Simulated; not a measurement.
Results of a calculation; reference values are marked as such.
All-electron atom: Bi28+ in [Kr] 4d10 4f9. Level of theory: Dirac Kohn-Sham, PBE, spin-unpolarised, spherical densities, point nucleus; open shells are shared between the two j in proportion to 2j + 1 (a radial shooting solver on a logarithmic mesh with Libxc functionals).

Radial electron density D(r) = 4 pi r^2 rho(r):

| r (bohr) | D(r) (e/bohr) |
|---|---|
| 0.0009887 | 13.39 |
| 0.001115 | 15.87 |
| 0.001257 | 18.76 |
| 0.001429 | 22.34 |
| 0.001611 | 26.23 |
| 0.001816 | 30.68 |
| 0.002048 | 35.72 |
| 0.002327 | 41.78 |
| 0.002624 | 48.13 |
| 0.002958 | 55.09 |
| 0.003336 | 62.61 |
| 0.003791 | 71.15 |
| 0.004274 | 79.47 |
| 0.004819 | 87.89 |
| 0.005434 | 96.13 |
| 0.006176 | 104.3 |
| 0.006963 | 111.1 |
| 0.007851 | 116.6 |
| 0.008852 | 120.4 |
| 0.009981 | 122.3 |
| 0.01134 | 122.2 |
| 0.01279 | 120.1 |
| 0.01442 | 116.8 |
| 0.01626 | 112.9 |
| 0.01848 | 109.4 |
| 0.02083 | 108.0 |
| 0.02349 | 109.4 |
| 0.02649 | 114.5 |
| 0.0301 | 123.5 |
| 0.03394 | 134.2 |
| 0.03827 | 144.9 |
| 0.04315 | 153.0 |
| 0.04904 | 156.2 |
| 0.05529 | 152.8 |
| 0.06234 | 144.4 |
| 0.07029 | 134.0 |
| 0.07989 | 125.7 |
| 0.09007 | 124.2 |
| 0.1016 | 129.7 |
| 0.1145 | 139.0 |
| 0.1291 | 145.8 |
| 0.1467 | 143.5 |
| 0.1654 | 130.2 |
| 0.1865 | 109.8 |
| 0.2103 | 90.32 |
| 0.239 | 79.02 |
| 0.2695 | 79.45 |
| 0.3039 | 85.75 |
| 0.3426 | 89.73 |
| 0.3894 | 84.49 |
| 0.4391 | 69.95 |
| 0.495 | 50.34 |
| 0.5582 | 31.28 |
| 0.6344 | 15.90 |
| 0.7153 | 7.134 |
| 0.8064 | 2.698 |
| 0.9093 | 0.8472 |
| 1.033 | 0.1963 |
| 1.165 | 0.03931 |
| 1.314 | 0.006086 |

D(r) has 4 maxima, at r = 0.0106, 0.0486, 0.134, 0.345 bohr, and minima at 0.0210, 0.0865, 0.251 bohr, inside which lie 2.05, 11.02, 30.09 electrons.

Run time: the calculation behind this took 0.17 s (wall time) on one thread (processor not recorded).
